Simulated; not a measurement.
`[CH3][Ga]([SH])[CH2]F` and `[CH3][Ga]([F])[SH]` differ in one atom or group.

PBE0-D4/def2-TZVP geometries, multiplicity 1. Each molecule was computed in one conformer, which needn't be the lowest.

Scalar relativity is left out up to krypton.

```
                                          property  `[CH3][Ga]([SH])[CH2]F`
             HOMO energy (ωB97M-V/def2-TZVPP) / eV                    -9.79
                 LUMO energy (PBE/def2-TZVPP) / eV                    -1.65
               HOMO–LUMO gap (PBE/def2-TZVPP) / eV                     4.73
             LUMO energy (ωB97M-V/def2-TZVPP) / eV                     0.81
                HOMO energy (PBE0/def2-TZVPP) / eV                    -7.58
size of the dipole moment (ωB97M-V/def2-TZVPP) / D                     1.07
```

Question: What does the change do to each property? (An estimate is asked.)

Answer: the program gave:
```json
{"property": "HOMO energy (ωB97M-V/def2-TZVPP) / eV", "`[CH3][Ga]([F])[SH]`": "-10.07", "shift": "-0.28"}
{"property": "LUMO energy (PBE/def2-TZVPP) / eV", "`[CH3][Ga]([F])[SH]`": "-1.49", "shift": "0.16"}
{"property": "HOMO–LUMO gap (PBE/def2-TZVPP) / eV", "`[CH3][Ga]([F])[SH]`": "5.14", "shift": "0.41"}
{"property": "LUMO energy (ωB97M-V/def2-TZVPP) / eV", "`[CH3][Ga]([F])[SH]`": "0.99", "shift": "0.18"}
{"property": "HOMO energy (PBE0/def2-TZVPP) / eV", "`[CH3][Ga]([F])[SH]`": "-7.87", "shift": "-0.29"}
{"property": "size of the dipole moment (ωB97M-V/def2-TZVPP) / D", "`[CH3][Ga]([F])[SH]`": "3.34", "shift": "2.27"}
```

With PBE0 the HOMO falls by 0.29 eV and the LUMO rises by 0.16 eV, so the gap widens by about 0.45 eV. PBE moves the HOMO by -0.26 eV and ωB97M-V by -0.28 eV. Dipoles are sizes alone; their direction can turn.

Positive LUMOs are unbound, so they and the gaps depend on the basis.

Wall times of runs on species here (8 to 11 atoms): PBE0-D4/def2-TZVPP single point (2 runs), 2.4 to 3.7 s each; B97M-V/def2-TZVPP single point, 8 s; wB97M-V/def2-TZVPP single point (2 runs), 9 to 14 s each; PBE0-D4/def2-TZVP relaxation (2 runs), 32 to 90 s each; PBE0-D4/def2-TZVP vibrational analysis, 93 s. They ran on 4 threads of Arm Neoverse V1 or Arm Neoverse V2 (where recorded). Some hosts were shared, and the program was a development build.
